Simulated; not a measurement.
Total energies of trans-Si(OMe2)2Cl4 (C4H12Cl4O2Si) from the program at PBE-D4/def2-TZVP, gas phase (1 Eh = 27.2114 eV = 2625.5 kJ/mol). The reference geometry is relaxed at r2SCAN-D4/def2-SVP.

```xyz
23

Si   -0.028   -0.023    0.072
O     0.898    1.490    0.946
C     1.024    2.785    0.329
C     1.817    1.308    2.039
H     0.227    2.874   -0.414
H     2.010    2.871   -0.152
H     0.901    3.545    1.115
H     2.850    1.311    1.657
H     1.658    2.130    2.753
H     1.585    0.347    2.507
O    -0.971   -1.551   -0.755
C    -0.439   -2.279   -1.878
C    -2.377   -1.793   -0.556
H     0.642   -2.114   -1.894
H    -0.899   -1.909   -2.807
H    -0.662   -3.345   -1.724
H    -2.944   -1.397   -1.412
H    -2.520   -2.880   -0.457
H    -2.671   -1.285    0.366
Cl    1.732   -1.280    0.313
Cl   -1.781    1.239   -0.186
Cl    0.707    0.615   -1.877
Cl   -0.760   -0.659    2.015
```

| state | geometry | energy (Eh) |
| --- | --- | --- |
| charge 0 singlet | reference | -2439.45957 |
| charge 1 doublet | reference | -2439.15012 |
| free Si atom (triplet) | – | -289.22285 |
| free O atom (triplet) | – | -75.00967 |
| free C atom (triplet) | – | -37.79597 |
| free H atom (doublet) | – | -0.49962 |
| free Cl atom (doublet) | – | -459.95840 |

Single mean-field runs in def2-TZVP are fitted with def2-universal-jkfit.

(1) Work out the vertical ionisation energy to the doublet.

(2) What is the binding energy per atom against free atoms?

(1) E(charge 1 doublet) − E(charge 0 singlet) = -2439.15012 − (-2439.45957) = 0.30945 Eh = 8.42 eV. For comparison, −ε of the highest occupied level is 5.87 eV at this level, 2.55 eV less.

(2) Atoms: 1 × (-289.22285) + 2 × (-75.00967) + 4 × (-37.79597) + 12 × (-0.49962) + 4 × (-459.95840) = -2436.25511 Eh. Binding: -2436.25511 − (-2439.45957) = 3.20446 Eh = 87.20 eV, or 3.79 eV for each of 23 atoms (no zero-point energy, no counterpoise term).

Timing: of two timed runs behind this (PBE-D4/def2-TZVP single point; inputs of 23 atoms), the shorter needed 2.6 s of wall time and the longer 3.3 s, on one NVIDIA H100 GPU, with 2 threads of AMD EPYC 7R13. Launch command: `dft run in.yaml --threads 2 --pin off --events-out ev --progress --plain --max-ram 22528MiB --backend cuda --devices 0, --max-vram 18GiB`. The hosts and some GPUs were shared with other jobs. The program was a development build.
